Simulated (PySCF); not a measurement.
PySCF input file for B(F)2(Cl)(HOMe) (CH4BClF2O), SMILES CO.FB(Cl)F (of its parts, which are bonded in the computed structure), neutral, multiplicity 1, PBE/pcSseg-1. Coordinates come from a B3LYP-D3(BJ)/def2-SVP optimisation.

```python
import numpy as np
from pyscf import gto, scf, dft
from pyscf.prop.nmr import rks as nmr

mol = gto.M(
    atom='''
    B     0.34011192    0.07814520    0.48249079
    F    -0.08811846    1.29774136    0.89462760
    F     1.61122545   -0.23210692    0.82602753
    Cl   -0.89496510   -1.25418269    0.63170587
    C    -0.54958968    0.89307454   -1.92289867
    O     0.52332047    0.27427838   -1.18537000
    H    -0.70230470    1.92799156   -1.58711893
    H    -1.43993904    0.29265269   -1.70418576
    H    -0.31559302    0.84753029   -2.99460098
    H     1.37469549    0.71882117   -1.33109242
    ''',
    basis='pcSseg-1',
    charge=0,
    spin=0,
    max_memory=1600,
    verbose=3,
)
mf = dft.RKS(mol, xc='pbe')
mf.grids.level = 3
mf.conv_tol = 1e-10
mf.max_cycle = 100
mf.kernel()
n = nmr.NMR(mf)
n.verbose = 2
n.max_cycle_cphf = 60
sigma = n.kernel()
print('atom   isotropic/ppm   span/ppm')
for i, s in enumerate(sigma):
    w = np.linalg.eigvalsh((s + s.T) / 2)
    print(f'{mol.atom_symbol(i):2s}{i + 1:3d} {w.mean():14.3f} {w[2] - w[0]:11.3f}')
```

Program output:

```
converged SCF energy = -800.044199344531
atom   isotropic/ppm   span/ppm
B   1         88.703      21.694
F   2        293.354     117.159
F   3        289.185     107.488
Cl  4        913.165     273.324
C   5        124.892      87.508
O   6        254.858     134.238
H   7         27.485      10.103
H   8         27.002       9.148
H   9         27.645      10.328
H  10         29.074      20.558
```

Self-consistency was reached.
